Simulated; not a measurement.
Two structures of CH$_{8}$FNSi, closed shell, reached by relaxing down either side of one saddle point (PBE0-D4/def2-TZVP). Energies are electronic, without zero-point energy. Program: an electronic-structure code. Basis: def2-TZVPP and def2-QZVPP. Cores are frozen in the correlated methods. Extrapolation: Hartree–Fock as exp(−7.88 √X), correlation as X^−2.97. First:

| atom | x (Å) | y (Å) | z (Å) |
| --- | --- | --- | --- |
| Si1 | -0.8967 | 0.0529 | -0.3773 |
| N2 | -0.1385 | -1.3455 | 0.3791 |
| H3 | -1.6501 | -0.3241 | -1.6080 |
| H4 | -1.8658 | 0.5592 | 0.6267 |
| C5 | 0.4296 | 1.2878 | -0.7787 |
| H6 | 0.8638 | -0.7115 | 1.5517 |
| F7 | 1.4452 | -0.2758 | 2.1798 |
| H8 | -0.7765 | -1.9871 | 0.8330 |
| H9 | 0.4752 | -1.8853 | -0.2192 |
| H10 | 0.9838 | 1.5499 | 0.1251 |
| H11 | 1.1353 | 0.8835 | -1.5092 |
| H12 | -0.0053 | 2.1959 | -1.2030 |

Second:

```
atom    x (Å)    y (Å)    z (Å)
 Si1  -0.9166   0.9534   0.4692
  N2   0.5373  -2.0603  -0.0176
  H3  -1.9035  -0.0056  -0.0849
  H4  -1.6331   2.1715   0.9338
  C5   0.4210   1.3715  -0.7373
  H6   0.5297  -1.8046   0.9631
  F7  -0.2858   0.2857   1.7936
  H8  -0.2172  -2.7206  -0.1597
  H9   1.4033  -2.5542  -0.1946
 H10   1.1580   2.0456  -0.2948
 H11   0.9148   0.4519  -1.0567
 H12  -0.0079   1.8655  -1.6139
```

Q: Which bonds change from the first to the second?

A: CH₇NSi ([CH3][SiH2][NH2]) + HF → CH₅FSi ([CH3][SiH2][F]) + NH₃; bonds formed: Si1–F7, N2–H6; bonds broken: Si1–N2, H6–F7.

Q: Give the saddle point's structure and its height above each. (An estimate is asked for; the value comes from the calculation.)

A: By the calculation: 78.4 kJ/mol above the first and 137.0 kJ/mol above the second (CCSD(T) at an estimated basis limit (MP2 extrapolated from triple and quadruple zeta, plus CCSD(T) − MP2 in triple zeta)).
Si1  (-0.679, 0.162, 0.012)
N2  (-0.019, -1.546, 0.373)
H3  (-1.565, -0.221, -1.149)
H4  (-1.651, 0.577, 1.043)
C5  (0.532, 1.347, -0.752)
H6  (0.547, -1.038, 1.228)
F7  (0.669, 0.154, 1.717)
H8  (-0.725, -2.215, 0.657)
H9  (0.548, -1.952, -0.361)
H10  (1.044, 1.932, 0.009)
H11  (1.285, 0.796, -1.324)
H12  (0.013, 2.005, -1.454)
(Å)

No T1 diagnostic of these runs exceeds 0.012.

Steps of this kind, hydrogen fluoride cutting a network bond, underlie vapour etching and the fluorination step of atomic layer etching.

Labels in which every atom is bracketed show which atoms are joined, not bond orders.

For scale, one of the runs: CCSD(T)/def2-TZVPP, 247 basis functions, launched by `dft run in.yaml --threads 4 --pin off --events-out ev --progress --plain --max-ram 9574MiB`. Time: 2.1 min of wall clock on 4 CPU threads of an Arm Neoverse V1; the host was shared. Peak host memory: 5.2 GiB.
